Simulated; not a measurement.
A set of 12 reactions (ligand exchange), with CCSD(T)/CBS values in kJ/mol:

| reaction | ΔE |
| --- | --- |
| `F[SiH](Cl)[SiH2]Cl` + `BNC=C` → `BN(C=C)[SiH2]Cl` + `F[SiH2]Cl` | -54.6 |
| `[NH2][GaH][CH2]S` + H–F → `[F][GaH][CH2]S` + NH₃ | -44.9 |
| `FC[SiH2]CCl` + PH₃ → `P[SiH2]CCl` + `CF` | -41.5 |
| `C[SiH](N)CO` + H₂S → `C[SiH](S)CO` + NH₃ | -13.1 |
| `C[Si](C)(C)[CH2][Ga]([F])[F]` + `OBF` → `C[Si](C)(C)OBF` + `[CH3][Ga]([F])[F]` | -91.7 |
| `CC[SiH](N)F` + `[OH][SnH3]` → `N[SiH](F)[O][SnH3]` + `CC` | -145.1 |
| `[OH][GaH][O][SiH3]` + `BN` → `B[NH][GaH][O][SiH3]` + H₂O | 21.9 |
| `CC(N)O[SiH3]` + `N[SiH](O)S` → `N[SiH](O)S[SiH3]` + `CC(N)O` | 22.8 |
| `ClC[SiH2]B(Cl)Cl` + H₂Se → `ClC[SiH2][SeH]` + `ClBCl` | -80.8 |
| `CC(N)O[SiH3]` + `[OH][In]([OH])[OH]` → `[OH][In]([OH])[O][SiH3]` + `CC(N)O` | -14.2 |
| `[NH]=[Ta]([OH])([OH])[F]` + H–F → `[NH]=[Ta]([OH])([F])[F]` + H₂O | -28.5 |
| `ClC[SiH2]B(Cl)Cl` + PH₃ → `P[SiH2]CCl` + `ClBCl` | -36.0 |

Calculated with an electronic-structure code (gas phase, PBE0-D4/def2-TZVP geometries, no zero-point term in ΔE). CBS: MP2 limit from def2 TZ/QZ plus the TZ coupled-cluster correction, frozen cores. This one scheme is used for every species. Functionals use def2-TZVPP. B3LYP here is the variant with VWN-RPA as its local correlation; programs differ in this. def2 core potentials past Kr. For Ga, In, Se, Sn, Ta outer-core shells are correlated without core-valence functions, which leaves a few kJ/mol of doubt a bond. Scalar relativity is left out up to krypton. One conformer a species, not always the lowest. Close contacts that the SMILES don't draw, and that count in the energies: S···Ga 2.77 Å in `[F][GaH][CH2]S`.

Task: Give the mean, mean absolute and largest difference (level minus CCSD(T)/CBS, kJ/mol) for: PBE-D4, r2SCAN-D4, PBE0-D4, ωB97X-V, PBE, r2SCAN, PBE0, B3LYP, SCS-MP2/def2-TZVPP, CCSD/def2-TZVPP, HF/def2-QZVPP, MP2/def2-QZVPP, SCS-MP2/def2-QZVPP, CCSD/CBS(def2). (An estimate is asked.)

Result: The calculation gave: 
| level | mean | mean absolute | largest |
| --- | --- | --- | --- |
| PBE-D4 | 3.8 | 10.1 | 27.7 |
| r2SCAN-D4 | 0.1 | 5.3 | -16.7 |
| PBE0-D4 | 1.7 | 6.7 | 19.8 |
| ωB97X-V | 1.1 | 5.2 | -12.8 |
| PBE | 3.3 | 9.8 | 32.7 |
| r2SCAN | -0.2 | 5.7 | -17.7 |
| PBE0 | 1.2 | 6.6 | 24.0 |
| B3LYP | 1.1 | 8.3 | 18.3 |
| SCS-MP2/def2-TZVPP | -1.1 | 3.9 | -9.9 |
| CCSD/def2-TZVPP | 0.5 | 3.0 | 6.1 |
| HF/def2-QZVPP | -4.9 | 12.2 | -29.6 |
| MP2/def2-QZVPP | -2.0 | 2.8 | -10.9 |
| SCS-MP2/def2-QZVPP | -1.8 | 3.5 | -8.9 |
| CCSD/CBS(def2) | -0.4 | 1.6 | -4.1 |

The largest T1 diagnostic in the set is 0.019, for `[NH]=[Ta]([OH])([OH])[F]` (customary mark 0.02).

CCSD(T)/CBS is a level of theory with its own doubt, and the functionals carry their triple-zeta basis error, so these figures describe this set and don't rank the functionals.

Wall-clock times of runs on species here (2 to 19 atoms): PBE-D4/def2-TZVPP single point (39 runs), 0.2 to 5.5 s each on 2 to 4 threads, plus one NVIDIA H100 GPU for 2 of the runs; wB97X-V/def2-TZVPP single point (39 runs), 0.4 to 14 s each on 2 to 4 threads, plus one NVIDIA H100 GPU for 2 of the runs; MP2/def2-QZVPP single point (25 runs), 5 to 39 s each on 2 to 4 threads, plus one NVIDIA H100 GPU for 3 of the runs; PBE0-D4/def2-TZVP vibrational analysis (33 runs), 0.8 s to 4.6 min each on 2 to 4 threads. They ran on various AMD EPYC, Arm Neoverse and Intel Xeon processors (where recorded). Some hosts and some GPUs were shared, so the times are rough. The program was a development build.
